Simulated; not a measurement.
Reactions of CH₇ClOSi₂ (`O[SiH2]C([SiH3])Cl`).

Isolated molecules relaxed with PBE0-D4/def2-TZVP; ΔE leaves out vibrations. CCSD(T)/CBS adds triple-zeta CCSD(T) − MP2 to the extrapolated MP2 energy (def2 sets, frozen cores). This one scheme is used for every species, atoms too. Functionals use def2-TZVPP. Open shells (•) are unrestricted, without spin–orbit coupling. Spin–orbit coupling would lower the free atoms: a little for C, Cl, O, Si. Each species was taken in one conformer, which may not be the lowest.

| reaction | B2PLYP (kJ/mol) | PBE-D4 (kJ/mol) |
| --- | --- | --- |
| `O[SiH2]C([SiH3])Cl` + `CC[Si]O` → `CC[Si]O[SiH3]` + `O[SiH2]CCl` | -98 | -78 |
| `O[SiH2]C([SiH3])Cl` + `F[SiH]1[CH2][AlH]1` → `F[Si]1([SiH3])[CH2][AlH]1` + `O[SiH2]CCl` | -8 | -21 |
| `O[SiH2]C([SiH3])Cl` + NH₃ → `NC([SiH3])[SiH2]O` + HCl | 31 | 28 |
| `O[SiH2]C([SiH3])Cl` + H–F → `O[SiH2]C(F)Cl` + SiH₄ | 81 | 82 |
| `O[SiH2]C([SiH3])Cl` → `CO[SiH]([SiH3])Cl` | -85 | -88 |
| `O[SiH2]C([SiH3])Cl` + H₂O → `O[SiH2]C(O)[SiH3]` + HCl | 46 | 46 |
| `O[SiH2]C([SiH3])Cl` → `OC([SiH3])Cl` + `[SiH2]` | 404 | 398 |
| `O[SiH2]C([SiH3])Cl` → C• + Cl• + 7 H• + O• + 2 Si• | 3929 | 3999 |
| `O[SiH2]C([SiH3])Cl` → `O[SiH2]CCl` + `[SiH2]` | 228 | 240 |
| `O[SiH2]C([SiH3])Cl` + `OC(O)=S` → `OC(=S)O[SiH3]` + `O[SiH2]CCl` | -99 | -83 |

(1) Give the CCSD(T)/CBS values in the same order. (Best estimate.)

Largest T1 diagnostic: 0.016, for `OC(O)=S`.

## Answers

(1) Computed: -93, -6, 33, 100, -77, 55, 416, 4004, 237, -95 kJ/mol.

Wall times of runs on species here (2 to 14 atoms): PBE-D4/def2-TZVPP single point (19 runs), 0.2 to 4.3 s each; PBE0-D4/def2-TZVPP single point (19 runs), 0.15 to 4.9 s each; PBE0-D4/def2-TZVP vibrational analysis (13 runs), 0.8 s to 3.2 min each; CCSD(T)/def2-TZVPP single point (19 runs), 0.25 s to 18 min each. They ran on 2 to 4 threads of various AMD EPYC, Arm Neoverse and Intel Xeon processors (where recorded). Some hosts were shared with other jobs. The program was a development build.
